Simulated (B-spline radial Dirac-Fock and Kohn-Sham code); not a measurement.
These are calculated numbers from an atomic code on a B-spline grid; the model is Dirac-Fock densities.

**Question.** This computed X-ray form factor belongs to an atom or ion in its tabulated ground configuration. Which?

```
sin θ/λ (Å⁻¹)      f₀
         0.11  71.763
         0.14  71.018
         0.26  66.629
         0.32  63.810
         0.39  60.236
         0.73  43.665
         1.11  31.511
         1.69  20.492
         3.15  11.393
```

**Answer.** Th¹⁷⁺, with 73 electrons in [Xe] 4f14 5d5. f₀ tends to the number of electrons as s goes to zero, which the first rows give only roughly, and the rate of fall reflects the nuclear charge, 90.

**Question.** This computed X-ray form factor belongs to an atom or ion in its tabulated ground configuration. Which?

```tsv
sin θ/λ (Å⁻¹)	f₀
0.45	20.386
1.1	14.551
1.2	13.605
1.6	10.308
2.5	6.360
3	5.424
4	4.108
5	2.981
6	2.167
```

**Answer.** Xe³²⁺, with 22 electrons in [Ar] 3d4. f₀ tends to the number of electrons as s goes to zero, which the first rows give only roughly, and the rate of fall reflects the nuclear charge, 54.

**Question.** This computed X-ray form factor belongs to an atom or ion in its tabulated ground configuration. Which?

```
sin θ/λ (Å⁻¹)      f₀
         0.05  55.916
          0.2  54.674
          0.3  53.081
         0.35  52.083
          0.4  50.967
          0.8  39.497
          1.8  18.369
            3  11.655
            6   4.839
```

**Answer.** Ra³²⁺, with 56 electrons in [Kr] 4d10 4f10. f₀ tends to the number of electrons as s goes to zero, which the first rows give only roughly, and the rate of fall reflects the nuclear charge, 88.

**Question.** This computed X-ray form factor belongs to an atom or ion in its tabulated ground configuration. Which?

```
sin θ/λ (Å⁻¹)      f₀
          0.1  16.983
         0.15  16.962
         0.25  16.896
          0.6  16.413
          0.9  15.726
            1  15.451
          1.1  15.156
          2.5  10.339
            5   5.763
```

**Answer.** At⁶⁸⁺, with 17 electrons in [Ne] 3s2 3p5. f₀ tends to the number of electrons as s goes to zero, which the first rows give only roughly, and the rate of fall reflects the nuclear charge, 85.
